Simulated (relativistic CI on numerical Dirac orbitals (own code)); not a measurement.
# Level scheme of Hs¹⁰⁵⁺

Method of calculation: Dirac-Coulomb-Breit CI, separate exchange-only KLI orbitals for each configuration, model QED, unscaled Slater integrals (own radial code, finite nucleus).

CI space (outside the closed core 1s2): 2s, 2p, 3s, 3p, 3d, 4s, 4p, 4d, 4f, 5s, 5p, 5d, 5f, 5g. Levels of other configurations are missing.

The lowest level is 2s 2S_1/2, with 100 % of that term; Hund's rules for 2s give 2S with J = 1/2, in agreement.

| No. | Configuration | Term | J | E (eV) | % | Next component (%) | Landé g | Lifetime (s) |
| --- | --- | --- | --- | --- | --- | --- | --- | --- |
| 1 | 2s | 2S | 1/2 | 0.0 | 100 |  | 1.873 |  |
| 2 | 2p | 2P° | 1/2 | 328.7 | 100 |  | 0.536 | 6.65e-11 |
| 3 | 2p | 2P° | 3/2 | 9877.5 | 100 |  | 1.251 | 1.68e-15 |
| 4 | 3s | 2S | 1/2 | 28805.4 | 100 |  | 1.947 | 4.16e-16 |
| 5 | 3p | 2P° | 1/2 | 28881.2 | 100 |  | 0.611 | 2.02e-16 |
| 6 | 3p | 2P° | 3/2 | 31738.3 | 100 |  | 1.296 | 6.07e-16 |
| 7 | 3d | 2D | 3/2 | 31744.1 | 100 |  | 0.762 | 9.85e-17 |
| 8 | 3d | 2D | 5/2 | 32375.3 | 100 |  | 1.166 | 1.23e-16 |
| 9 | 4s | 2S | 1/2 | 38398.4 | 100 |  | 1.973 | 6.63e-16 |
| 10 | 4p | 2P° | 1/2 | 38426.9 | 100 |  | 0.636 | 3.62e-16 |
| 11 | 4p | 2P° | 3/2 | 39609.4 | 100 |  | 1.313 | 9.15e-16 |
| 12 | 4d | 2D | 3/2 | 39612.3 | 100 |  | 0.779 | 2.22e-16 |
| 13 | 4f | 2F° | 5/2 | 39881.4 | 100 |  | 0.837 | 5.11e-16 |
| 14 | 4d | 2D | 5/2 | 39882.0 | 100 |  | 1.181 | 2.82e-16 |
| 15 | 4f | 2F° | 7/2 | 40006.8 | 100 |  | 1.124 | 5.52e-16 |
| 16 | 5s | 2S | 1/2 | 42650.7 | 100 |  | 1.984 | 1.12e-15 |
| 17 | 5p | 2P° | 1/2 | 42664.3 | 100 |  | 0.647 | 6.41e-16 |
| 18 | 5p | 2P° | 3/2 | 43258.5 | 100 |  | 1.321 | 1.49e-15 |
| 19 | 5d | 2D | 3/2 | 43260.1 | 100 |  | 0.786 | 4.25e-16 |
| 20 | 5f | 2F° | 5/2 | 43398.1 | 100 |  | 0.844 | 9.66e-16 |
| 21 | 5d | 2D | 5/2 | 43398.4 | 100 |  | 1.188 | 5.40e-16 |
| 22 | 5g | 2G | 7/2 | 43462.6 | 100 |  | 0.876 | 1.75e-15 |
| 23 | 5f | 2F° | 7/2 | 43462.7 | 100 |  | 1.131 | 1.05e-15 |
| 24 | 5g | 2G | 9/2 | 43500.3 | 100 |  | 1.099 | 1.81e-15 |

Energies count from the lowest computed level; ° marks odd parity; lifetimes are radiative, by E1, M1, E2, M2 decay to levels of this space only.

The mean weight of the leading LS term, summed over parents, in these 24 levels is 100 %, and that of the leading jj configuration (from the same eigenvectors) 100 %.

At this charge energies of transitions that change n are usually good to better than 1 %, and those within a shell (Δn = 0) to a few per cent.

The calculation behind this took 1.1 s (wall time) on one thread (processor not recorded).
